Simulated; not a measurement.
Calculated with an electronic-structure code (gas phase, PBE0-D4/def2-TZVP geometries, no zero-point term in ΔE). CCSD(T)/CBS is the MP2 limit (def2-TZVPP, def2-QZVPP) plus CCSD(T) − MP2 in def2-TZVPP, frozen cores. Functionals use def2-TZVPP. B3LYP here is the variant with VWN-RPA as its local correlation; programs differ in this. One conformer a species, not always the lowest.

Reaction (cleavage of the Si–B bond): `[SiH3]BN[SiH3]` + `CN[SiH2]F` → `CN([SiH3])[SiH2]F` + `BN[SiH3]`

```
             level  ΔE (kJ/mol)  difference from CCSD(T)/CBS
            PBE-D4        -52.3                         19.7
         r2SCAN-D4        -64.7                          7.3
           PBE0-D4        -58.3                         13.7
          B3LYP-D4        -68.4                          3.6
           ωB97X-V        -68.0                          4.0
           ωB97M-V        -72.4                         -0.4
            B2PLYP        -72.3                         -0.3
               PBE        -50.5                         21.5
            r2SCAN        -64.3                          7.7
              PBE0        -56.9                         15.1
             B3LYP        -65.5                          6.5
     HF/def2-TZVPP        -82.1                        -10.1
    MP2/def2-TZVPP        -81.1                         -9.1
SCS-MP2/def2-TZVPP        -81.3                         -9.3
   CCSD/def2-TZVPP        -72.9                         -0.9
CCSD(T)/def2-TZVPP        -72.1                         -0.1
     HF/def2-QZVPP        -83.5                        -11.5
    MP2/def2-QZVPP        -81.5                         -9.5
SCS-MP2/def2-QZVPP        -81.6                         -9.6
      HF/CBS(def2)        -83.7                        -11.7
     MP2/CBS(def2)        -81.0                         -9.0
    CCSD/CBS(def2)        -72.8                         -0.8
       CCSD(T)/CBS        -72.0                            0
```

Largest T1 diagnostic among the species: 0.014.

From PBE to PBE0 (25 % exact exchange), in def2-TZVPP and without D4, ΔE moves by −6.4 kJ/mol.

CCSD(T)/CBS has its own doubt, a few kJ/mol and more with outer-core shells, so smaller differences from it don't rank the levels.

Wall-clock times of runs on species here (9 to 13 atoms): PBE-D4/def2-TZVPP single point (4 runs), 1.1 to 3.2 s each; r2SCAN-D4/def2-TZVPP single point (4 runs), 1.9 to 5.5 s each; B97M-V/def2-TZVPP single point (2 runs), 3.7 to 9 s each; wB97M-V/def2-TZVPP single point (4 runs), 3.9 to 13 s each; PBE0-D4/def2-TZVP relaxation (4 runs), 9 to 99 s each; PBE0-D4/def2-TZVP vibrational analysis (2 runs), 32 s to 3.2 min each. They ran on 2 to 4 threads of various AMD EPYC, Arm Neoverse and Intel Xeon processors. The hosts were shared, so the times are rough. The program was a development build.
